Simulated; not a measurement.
Results of a calculation; reference values are marked as such.
Task: Isoelectronic series with 12 electrons, each ion in its NIST ground configuration. Level of theory: scalar-relativistic Kohn-Sham, SCAN, spin-polarised, spherical densities, finite nucleus; meta-GGA in the generalised Kohn-Sham scheme; Fermi nuclear charge, rms radius of each element as measured or else 0.836 A^(1/3) + 0.57 fm (a radial shooting solver on a logarithmic mesh with Libxc functionals). Total energies (hartree) and mean radii <r> (bohr):

ion,configuration,E (hartree),3s,2p
Ni16+,[Ne] 3s2,-1393.88377,0.6186,0.2116
Kr24+,[Ne] 3s2,-2413.76412,0.4469,0.1569
Ru32+,[Ne] 3s2,-3728.37717,0.3485,0.1243
Te40+,[Ne] 3s2,-5351.70829,0.2842,0.1026
Nd48+,[Ne] 3s2,-7302.2034,0.2386,0.08704
Os64+,[Ne] 3s2,-12288.2383,0.1774,0.06610
Po72+,[Ne] 3s2,-15396.9746,0.1556,0.05867
U80+,[Ne] 3s2,-18985.5556,0.1373,0.05253
Fm88+,[Ne] 3s2,-23133.1711,0.1216,0.04736

Estimate the row of Er56+ ([Ne] 3s2).

Result: E (hartree) -9603.8590; 3s 0.2043; 2p 0.07530.

Timing: 10 timed runs behind this took 0.11 to 0.63 s of wall time each (median 0.12 s), on one thread (processor not recorded).
